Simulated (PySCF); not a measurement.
Screening by computed properties: pick the candidate that meets the target.

Species are written as SMILES; each is one conformer at its optimised geometry, gas phase, non-relativistic unless stated. Electronic properties by PySCF.

The conformers computed, where there is a choice (atom-mapped SMILES and torsion angles):
- `[F:1][C:2]([F:3])([SiH2:4][SiH2:5][SiH3:6])[C:7]([Cl:8])([Cl:9])[Cl:10]`: F1–C2–Si4–Si5 -83°, C2–Si4–Si5–Si6 44°, F1–C2–C7–Cl8 -71°
- `[O:1]=[C:2](/[CH:3]=[CH:4]/[O:5][SiH3:6])[CH2:7][CH2:8][SiH3:9]`: O1–C2–C3–C4 1°, C3–C4–O5–Si6 170°, O1–C2–C7–C8 -20°, C2–C7–C8–Si9 44°
- `[CH2:1]=[CH:2][C@@:3]([CH:4]=[O:5])([CH2:6][SiH3:7])[O:8][SiH3:9]`: C1–C2–C3–C4 120°, C2–C3–C4–O5 -110°, C2–C3–C6–Si7 169°, C2–C3–O8–Si9 96°
- `[CH3:1][C:2]([CH3:3])=[C:4]([SiH3:5])[SiH2:6][O:7][CH:8]=[O:9]`: C2–C4–Si6–O7 -102°, C4–Si6–O7–C8 -35°, Si6–O7–C8–O9 0°
- `[CH3:1][CH2:2][Si@H:3]1[SiH2:4][O:5][CH:6]=[C:7]1[O:8][CH3:9]`: C1–C2–Si3–Si4 84°, C6–C7–O8–C9 -1°

Problem. Wanted: HOMO energy between -7.54 eV and -7 eV (PBE0/pcSseg-1) and dipole moment below 4 D (PBE0/pcSseg-1), at GFN2-xTB geometries. Which candidate meets both?
A. `O=C(/C=C/O[SiH3])CC[SiH3]`
B. `C=C[C@@](C=O)(C[SiH3])O[SiH3]`
C. `FC(F)([SiH2][SiH2][SiH3])C(Cl)(Cl)Cl`
D. `CC[Si@H]1[SiH2]OC=C1OC`
E. `CC(C)=C([SiH3])[SiH2]OC=O`

Solution. E. Computed values:
```
                             species  HOMO energy  dipole moment
FC(F)([SiH2][SiH2][SiH3])C(Cl)(Cl)Cl     -8.67 eV         2.06 D
       C=C[C@@](C=O)(C[SiH3])O[SiH3]     -7.59 eV         2.96 D
           CC(C)=C([SiH3])[SiH2]OC=O     -7.48 eV         2.76 D
           O=C(/C=C/O[SiH3])CC[SiH3]     -7.30 eV         4.88 D
              CC[Si@H]1[SiH2]OC=C1OC     -5.91 eV         0.98 D
```

Problem. Wanted: smallest rotational constant below 0.64 GHz (GFN2-xTB) and HOMO–LUMO gap above 7 eV (PBE0/pcSseg-1), at GFN2-xTB geometries. Which candidate meets both?
A. `C=C[C@@](C=O)(C[SiH3])O[SiH3]`
B. `FC(F)([SiH2][SiH2][SiH3])C(Cl)(Cl)Cl`
C. `CC(C)=C([SiH3])[SiH2]OC=O`
D. `CC[Si@H]1[SiH2]OC=C1OC`

Solution. B. Computed values:
```
                             species  smallest rotational constant  HOMO–LUMO gap
FC(F)([SiH2][SiH2][SiH3])C(Cl)(Cl)Cl                     0.311 GHz        7.66 eV
              CC[Si@H]1[SiH2]OC=C1OC                     0.592 GHz        5.67 eV
           CC(C)=C([SiH3])[SiH2]OC=O                     0.693 GHz        6.66 eV
       C=C[C@@](C=O)(C[SiH3])O[SiH3]                     0.821 GHz        6.09 eV
```

Time and hardware: 5 timed runs behind this (PBE0/pcSseg-1 NMR shielding; inputs of 17 to 21 atoms) took 48 s to 2.4 min of wall time each (median 56 s), on one thread of various Arm Neoverse processors. The hosts were shared, so the times are rough.
